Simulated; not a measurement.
Reactions of BH5O3Si (`OB(O)O[SiH3]`).

Isolated molecules relaxed with PBE0-D4/def2-TZVP; ΔE leaves out vibrations. CCSD(T)/CBS adds triple-zeta CCSD(T) − MP2 to the extrapolated MP2 energy (def2 sets, frozen cores). This one scheme is used for every species. Functionals use def2-TZVPP. def2 core potentials past Kr. For Br, Ga, Nb, Te outer-core shells are correlated without core-valence functions, which leaves a few kJ/mol of doubt a bond. Scalar relativity is left out up to krypton. One conformer a species, not always the lowest. Close contacts that the SMILES don't draw, and that count in the energies: Cl···Al 2.55 Å in `[CH3][Al]([CH3])[O]BCl`.

```json
{"reaction": "`OB(O)O[SiH3]` + `[SiH3][TeH]` → `OB(O)[Te][SiH3]` + silanol", "CCSD/CBS(def2) (kJ/mol)": "93", "PBE-D4 (kJ/mol)": "75", "B2PLYP (kJ/mol)": "93"}
{"reaction": "`OB(O)O[SiH3]` + `[F][Ga]([F])[Br]` → `OB(Br)O[SiH3]` + `[OH][Ga]([F])[F]`", "CCSD/CBS(def2) (kJ/mol)": "116", "PBE-D4 (kJ/mol)": "108", "B2PLYP (kJ/mol)": "115"}
{"reaction": "`OB(O)O[SiH3]` + `O=C([SiH3])S` → `O=C([SiH3])S[SiH3]` + `OB(O)O`", "CCSD/CBS(def2) (kJ/mol)": "31", "PBE-D4 (kJ/mol)": "15", "B2PLYP (kJ/mol)": "33"}
{"reaction": "`OB(O)O[SiH3]` + `[OH][Al]([SH])[SH]` → `[SiH3][O][Al]([SH])[SH]` + `OB(O)O`", "CCSD/CBS(def2) (kJ/mol)": "-22", "PBE-D4 (kJ/mol)": "-20", "B2PLYP (kJ/mol)": "-23"}
{"reaction": "`OB(O)O[SiH3]` + `ClB1CC1` → `[SiH3]C1CB1Cl` + `OB(O)O`", "CCSD/CBS(def2) (kJ/mol)": "75", "PBE-D4 (kJ/mol)": "59", "B2PLYP (kJ/mol)": "77"}
{"reaction": "`OB(O)O[SiH3]` + `[F][Nb]([F])([F])([F])[Cl]` → `OB(Cl)O[SiH3]` + `[OH][Nb]([F])([F])([F])[F]`", "CCSD/CBS(def2) (kJ/mol)": "46", "PBE-D4 (kJ/mol)": "46", "B2PLYP (kJ/mol)": "49"}
{"reaction": "`OB(O)O[SiH3]` + `[CH3][Al]([CH3])[O]BCl` → `[CH3][Al]([CH3])[O]B(O)O` + `[SiH3]OBCl`", "CCSD/CBS(def2) (kJ/mol)": "15", "PBE-D4 (kJ/mol)": "21", "B2PLYP (kJ/mol)": "12"}
```

Problem. Give the CCSD(T)/CBS values in the same order. (Best estimate.)

Solution. The program gave: 86, 111, 27, -21, 71, 47, 18 kJ/mol.

Largest T1 diagnostic: 0.020, for `[F][Nb]([F])([F])([F])[Cl]`.

Wall times of runs on species here (4 to 15 atoms): PBE-D4/def2-TZVPP single point (20 runs), 1.1 to 3.8 s each on 2 to 4 threads, plus one NVIDIA H100 GPU for 2 of the runs; PBE0-D4/def2-TZVP vibrational analysis (15 runs), 22 s to 3.2 min each on 2 to 4 threads, plus one NVIDIA H100 GPU for one of the runs. They ran on various AMD EPYC, Arm Neoverse and Intel Xeon processors (where recorded). Some hosts and some GPUs were shared, and the program was a development build.
